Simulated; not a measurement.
The gradient vanishes at this geometry of [trisilylamine]+ (point group C3h).

```xyz
13

Si     0.2851     1.7127     0.4898
N      0.0003     0.0000    -0.0005
Si    -1.6568    -0.5409    -0.4657
Si     1.3716    -1.1719    -0.0240
H     -1.0099     2.4108     0.4098
H      0.8414     1.6035     1.8594
H      1.3036     2.1938    -0.4739
H     -2.0152     0.3445    -1.5992
H     -1.5686    -1.9705    -0.8106
H     -2.4771    -0.2475     0.7336
H      0.9415    -2.2429     0.9062
H      1.4063    -1.6509    -1.4264
H      2.5778    -0.4407     0.4015
```
Charge +1, spin multiplicity 2.

Minimum or saddle, according to r2SCAN/def2-TZVP, unrestricted?

Minimum. Modes (cm⁻¹): 73, 74, 144, 162, 162, 222 (the lowest ones). No other multiplicity that converged ends lower. At this point <S²> = 0.76.
